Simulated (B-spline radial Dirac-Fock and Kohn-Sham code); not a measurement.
# Pa 5p3/2: cross section and angular parameters

System: the Pa atom, configuration [Rn] 5f2 6d1 7s2; threshold 187.0 eV (tabulated edge). The computed values come from a radial B-spline solver: Dirac-Hartree-Slater photoionisation with a Latter tail; cross sections with all multipoles, angular parameters from the dipole term and its interference with E2.

| hν (eV) | σ (kb) | β | γ | δ |
| --- | --- | --- | --- | --- |
| 210 | 313 | -0.366 | 0.179 | -0.004 |
| 257 | 237 | -0.534 | 0.065 | 0.002 |
| 261 | 233 | -0.528 | 0.046 | 0.005 |
| 296 | 203 | -0.427 | -0.069 | 0.032 |
| 330 | 182 | -0.281 | -0.108 | 0.048 |
| 341 | 176 | -0.233 | -0.111 | 0.051 |
| 400 | 151 | 0.013 | -0.076 | 0.061 |
| 417 | 144 | 0.078 | -0.058 | 0.061 |
| 600 | 98.2 | 0.582 | 0.147 | 0.050 |
| 702 | 81.4 | 0.760 | 0.230 | 0.041 |
| 773 | 72.0 | 0.858 | 0.271 | 0.035 |
| 1030 | 49.0 | 1.102 | 0.338 | 0.018 |
| 1310 | 35.0 | 1.265 | 0.332 | 0.007 |
| 1370 | 32.8 | 1.291 | 0.325 | 0.005 |
| 1380 | 32.4 | 1.296 | 0.324 | 0.005 |
| 1960 | 18.7 | 1.471 | 0.219 | -0.004 |
| 2000 | 18.1 | 1.480 | 0.211 | -0.004 |
| 2020 | 17.8 | 1.484 | 0.207 | -0.004 |
| 2790 | 10.3 | 1.599 | 0.073 | -0.004 |
| 4590 | 4.15 | 1.716 | -0.052 | 0.005 |
| 5414.7 | ? | ? | ? | ? |
| 6000 | 2.45 | 1.752 | -0.015 | 0.012 |
| 6220 | 2.27 | 1.756 | -0.003 | 0.013 |
| 8550 | 1.16 | 1.776 | 0.191 | 0.021 |
| 8660 | 1.13 | 1.777 | 0.202 | 0.021 |
| 9251.7 | 0.976 | 1.778 | 0.264 | 0.023 |
| 15000 | 0.319 | 1.759 | 0.908 | 0.036 |

Question: Give the values at Cr Kα (5414.7 eV).

Answer: σ = 3.01 kb, β = 1.740, γ = -0.040, δ = 0.009.
